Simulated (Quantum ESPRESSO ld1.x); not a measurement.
The numbers below are computed, except where a source is named.
Task: Coherent X-ray form factor from a spherical all-electron density. Level of theory: scalar-relativistic Kohn-Sham, LDA (Slater exchange, VWN5 correlation), spin-polarised, spherical densities, point nucleus (ld1.x of Quantum ESPRESSO 7.5).

| sin(theta)/lambda (1/angstrom) | f0 (electrons) |
|---|---|
| 0.05 | 80.529 |
| 0.1 | 79.162 |
| 0.15 | 77.022 |
| 0.2 | 74.290 |
| 0.25 | 71.166 |
| 0.3 | 67.838 |
| 0.4 | 61.160 |
| 0.5 | 55.028 |
| 0.6 | 49.688 |
| 0.8 | 41.209 |
| 1 | 34.869 |
| 1.25 | 28.709 |
| 1.5 | 23.817 |
| 2 | 17.319 |

The species is in the configuration that NIST lists as its ground one. Which atom or ion scatters so?

Result: The protactinium ion Pa10+, [Hg] 6p1. Extrapolating in s^2 from the first two rows gives f0(0) = 81.0, near the electron count 81; among species with that count, the fall with angle is slower the higher Z, and the table is that of Z = 91; from so few rows the species is fixed only to a neighbour or two.

Timing: the calculation behind this needed 0.84 s on one thread (processor not recorded).
